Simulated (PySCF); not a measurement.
# [La(C4H4)]+ relaxed at several levels

Computed with PySCF 2.14.0, def2-SVP on the ligands, density fitting, scalar-relativistic core potentials, no spin-orbit coupling, vacuum. Each row is relaxed at its own level from the same template. Distances are means of the shortest metal–ligand contacts, charges and spins Mulliken's. lcecp potentials hold a fixed number of 4f electrons in the core, out of states, spins and gaps.

```csv
level,basis on the metal,point group,M–C4H4 (Å),charge on M (e),HOMO–LUMO gap (eV),"strongest infrared band, degenerate modes summed (cm⁻¹)",unstable modes (below −25 cm⁻¹)
B3LYP,lcecp-1-SVP with ECP46,C4v,2.555,1.08,–,796,0
```

(1) What does the calculation give for PBE0, def2-SVP with ECP46?

One start shape was tried for each, so a minimum needn't be the lowest isomer.

Answers

(1) point group: C4v, M–C4H4 (Å): 2.528, charge on M (e): 1.13, HOMO–LUMO gap (eV): 3.49, strongest infrared band, degenerate modes summed (cm⁻¹): 805, unstable modes (below −25 cm⁻¹): 0.
```xyz
9

La    0.0000    0.0000   -0.5726
C     1.0236    0.0000    1.7388
C     0.0000    1.0236    1.7388
C    -1.0236    0.0000    1.7388
C     0.0000   -1.0236    1.7388
H     2.1063    0.0000    1.8834
H     0.0000    2.1063    1.8834
H    -2.1063    0.0000    1.8834
H     0.0000   -2.1063    1.8834
```

Timing: 6 timed runs behind this (inputs of 9 atoms) took 17 to 80 s of wall time each (median 33 s), on 2 threads of Arm Neoverse V1 or Intel Xeon 6975P-C (Granite Rapids). The hosts were shared with other jobs, which can slow a run.
